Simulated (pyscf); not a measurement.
# O=Hf(OH)–SH (SMILES [O]=[Hf]([OH])[SH]), singlet

Gas-phase minimum from PySCF at ωB97X-D3(BJ)/def2-SVP, one conformer. O=Hf(OH)–SH lies 10.0 kcal/mol over its isomer HO–Hf(OH)=S (electronic energy, ωB97M-D3(BJ)/def2-TZVP). 

SMILES: [OH][Hf]([SH])=[O]
```xyz
6

O      1.4774    -0.4903    -2.0658
Hf     0.9142     0.0559    -0.4946
O      0.4697     1.9579    -0.4191
S     -0.7243    -1.5417     0.4152
H      0.3710     2.7656    -0.9291
H     -1.1649    -0.7033     1.3790
```
Charge 0, spin multiplicity 1.

Bonded distances (Å): O1–Hf2 1.756, Hf2–O3 1.955, Hf2–S4 2.463, O3–H5 0.960, S4–H6 1.351. Bond angles (°): O1–Hf2–O3 114.2, O1–Hf2–S4 110.0, O3–Hf2–S4 117.8, Hf2–O3–H5 145.2, Hf2–S4–H6 94.5.

Properties at ωB97X-D3(BJ)/def2-SVP:

- Harmonic wavenumbers, unscaled: 79, 123, 195, 309, 359, 429, 522, 558, 686, 954, 2731, 3978 cm⁻¹
- Zero-point energy: 15.6 kcal/mol
- Rotational symmetry number: 1
- Entropy of this conformer at 298 K and 1 atm, rigid rotor and harmonic oscillator, modes under 100 cm⁻¹ raised to 100: 347.8 J/(mol K)
- Dipole moment: 5.25 D

Single-point totals, which compare only within one level (frozen core for MP2 and CC):

| level | total energy (hartree) |
|---|---|
| ωB97X-D3(BJ)/def2-TZVP | -598.14980 |
| PBE/def2-TZVP | -597.78667 |
| r²SCAN/def2-TZVP | -598.01284 |
| B3LYP-D3(BJ)/def2-TZVP | -598.12965 |
| PBE0-D3(BJ)/def2-TZVP | -597.77493 |
| M06-2X/def2-TZVP | -597.91086 |
| ωB97M-D3(BJ)/def2-TZVP | -598.12753 |
| HF/def2-TZVPP | -596.11778 |
| MP2/def2-TZVPP | -597.10680 |
| CCSD/def2-TZVPP | -597.10282 |
| CCSD(T)/def2-TZVPP | -597.14994 |

Soft torsions are taken as harmonic, which can shift the entropy by several J/(mol K). The CCSD(T) − MP2 part came from the unnamed code, without density fitting, on the same reference. The frozen core leaves the outer d or s,p core shells of the metals and heavy elements correlated in the MP2 and CC values, and def2-TZVPP describes them poorly, so these totals are far from the basis limit. Elements past Kr carry the def2 core potentials, without spin-orbit coupling.
